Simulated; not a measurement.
Isolated molecules relaxed with PBE0-D4/def2-TZVP; ΔE leaves out vibrations. CBS: MP2 limit from def2 TZ/QZ plus the TZ coupled-cluster correction, frozen cores. DFT in def2-TZVPP. Each species was taken in one conformer, which may not be the lowest.

Consider the redistribution: `C#CBCO` + `F[SiH2]NP` → `C#CBP` + `OCN[SiH2]F`.

| species | PBE energy (Eh) |
| --- | --- |
| `C#CBCO` | -217.12347 |
| `F[SiH2]NP` | -788.14719 |
| `C#CBP` | -444.48466 |
| `OCN[SiH2]F` | -560.79239 |

Problem. Work out ΔE.

Solution. ΔE = (-444.48466) + (-560.79239) − (-217.12347) − (-788.14719) = -0.00639 Eh = -16.8 kJ/mol. CCSD(T)/CBS gives -4.7 kJ/mol.

Largest T1 diagnostic among the species: 0.017.

At CCSD(T), def2-SVP lies −25.8 kJ/mol from the extrapolated value and def2-TZVPP −4.0 kJ/mol. From PBE to PBE0 (25 % exact exchange), in def2-TZVPP and without D4, ΔE moves by +4.5 kJ/mol. In def2-TZVPP, CCSD(T) changes the Hartree–Fock value by −12.2 kJ/mol (the triples alone add −3.2 kJ/mol) and MP2 changes it by −10.2 kJ/mol.

Wall-clock times of runs on species here (8 to 11 atoms): PBE0-D4/def2-TZVPP single point (4 runs), 2.5 to 4 s each; PBE0-D4/def2-TZVP vibrational analysis (4 runs), 94 s to 4.8 min each. They ran on 2 to 4 threads of Arm Neoverse V1 (where recorded). Some hosts were shared, so the times are rough. The program was a development build.
